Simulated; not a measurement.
```yaml
crystal:
  periodic: [false, false, false]
  atoms:
    - {symbol: Ru, position_ang: [-0.000780, 0.000112, 0.000041]}
    - {symbol: C, position_ang: [0.224747, 1.215997, 1.862406]}
    - {symbol: N, position_ang: [0.481943, 2.588890, 1.941690]}
    - {symbol: C, position_ang: [-1.077161, 0.593065, 1.801997]}
    - {symbol: C, position_ang: [-0.891959, -0.842499, 1.791227]}
    - {symbol: C, position_ang: [0.519918, -1.107323, 1.792980]}
    - {symbol: C, position_ang: [1.212638, 0.163636, 1.804876]}
    - {symbol: H, position_ang: [1.379864, 2.814767, 2.373795]}
    - {symbol: H, position_ang: [-0.272863, 3.124352, 2.374804]}
    - {symbol: H, position_ang: [-2.038158, 1.122352, 1.831170]}
    - {symbol: H, position_ang: [-1.691623, -1.593416, 1.793055]}
    - {symbol: H, position_ang: [0.993108, -2.096983, 1.796416]}
    - {symbol: H, position_ang: [2.300037, 0.308790, 1.836750]}
    - {symbol: C, position_ang: [-0.223134, -1.216302, -1.862449]}
    - {symbol: N, position_ang: [-0.477222, -2.589774, -1.941978]}
    - {symbol: C, position_ang: [-1.213588, -0.166363, -1.805159]}
    - {symbol: C, position_ang: [-0.523957, 1.106241, -1.793024]}
    - {symbol: C, position_ang: [0.888576, 0.844946, -1.790846]}
    - {symbol: C, position_ang: [1.077248, -0.590197, -1.801629]}
    - {symbol: H, position_ang: [0.280042, -3.123818, -2.372507]}
    - {symbol: H, position_ang: [-1.373327, -2.817719, -2.376825]}
    - {symbol: H, position_ang: [-2.300620, -0.314150, -1.837279]}
    - {symbol: H, position_ang: [-0.999602, 2.094721, -1.796462]}
    - {symbol: H, position_ang: [1.686366, 1.597857, -1.792368]}
    - {symbol: H, position_ang: [2.039530, -1.117159, -1.830703]}
basis:
  gaussian: {orbitals: def2-TZVP}
total_charge: 1
magnetization: {spin_polarized: true, initial_magnetization: 1}
hamiltonian: {xc: pbe0, dispersion: d4}
scf: {omitted_lower_state_checks: [starts]}
output: {orbitals: {seedname: orbitals}}
```

```sh
$ dft run in.yaml --threads 4 --pin off --events-out ev --progress --plain --max-ram 6963MiB
```

Task: Does this run fit into the memory that it is given?

Result: No. It has 484 basis functions, and the program plans for 8 GiB where 7 GiB are given.

The PBE0-D4/def2-TZVP single point behind this (25 atoms in its input) lasted 14 s of wall time on 4 threads of Arm Neoverse V2. The host was shared, so the time is rough. The program was a development build.
